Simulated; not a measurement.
All-electron atom: Ac LXXIV in [Ne] 3s2 3p4.

All-electron calculation, Dirac Kohn-Sham, exchange-only PBE, spin-unpolarised, spherical densities, finite nucleus; open shells fill j = l - 1/2 first; Fermi nuclear charge, rms radius 5.6697 fm. Program: a radial shooting solver on a logarithmic mesh with Libxc functionals.

Energy parts (eV):
total: -519960.41
kinetic: 655880.79
electron-nucleus: -1215192.45
Hartree: 45226.57
exchange: -5875.33

Orbitals (lengths in bohr, moments of r in powers of bohr; <r^-3> diverges for s and p1/2):
orbital,occ.,eigenvalue (eV),<r^2>,<r^-3>,small-component weight
1s1/2,2,-113259.2,0.0002872,-,1.18e-01
2s1/2,2,-25956.83,0.004172,-,2.81e-02
2p1/2,2,-25322.20,0.002886,-,2.81e-02
2p3/2,4,-22008.49,0.004000,32070,2.42e-02
3s1/2,2,-10345.48,0.02409,-,1.09e-02
3p1/2,2,-10108.02,0.02132,-,1.09e-02
3p3/2,2,-9219.898,0.02591,9338,9.83e-03

The highest occupied level is 3p3/2 at -9219.9 eV. The density falls to 0.001 e/bohr^3 at r = 0.46 bohr. Summed over all electrons, <r^2> = 0.1733 bohr^2, which gives a Langevin (diamagnetic) susceptibility term of -0.137 x 10^-6 cm^3/mol.

Cost: the run behind this took 0.04 s on one thread (processor not recorded).
